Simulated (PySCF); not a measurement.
One group Y is varied and pulled off as a radical: Y-Sn(OCH3)3. All species are isolated molecules in the gas phase. Each species was relaxed from one start; no search for lower structures was made at this level. In the def2 sets, heavy atoms carry core potentials. Strings in code marks are SMILES.

The numbers are results of CAM-B3LYP-D3(BJ)/def2-SVP // PBE0-D3(BJ)/def2-SVP run with PySCF 2.14.0, not measurements. Excitations are Tamm–Dancoff values on a coarser integration grid. The basis has no diffuse functions, so Rydberg states are missing or too high.

A: Y = trifluoromethyl (`F[C](F)(F)[Sn]([O]C)([O]C)[O]C`)
B: Y = ethyl (`C[CH2][Sn]([O]C)([O]C)[O]C`)
C: Y = benzyl (`C[O][Sn]([CH2]c1ccccc1)([O]C)[O]C`)
D: Y = tert-butyl (`[Sn]([O]C)([O]C)([C](C)(C)C)[O]C`)
E: Y = 2,2,2-trifluoroethyl (`C[O][Sn]([CH2]C(F)(F)F)([O]C)[O]C`)
F: Y = isopropyl (`C[O][Sn]([CH](C)C)([O]C)[O]C`)

Pick the species with the lowest brightest of the four lowest singlets (TDA).

C (5.52 eV); next is A (6.34 eV).
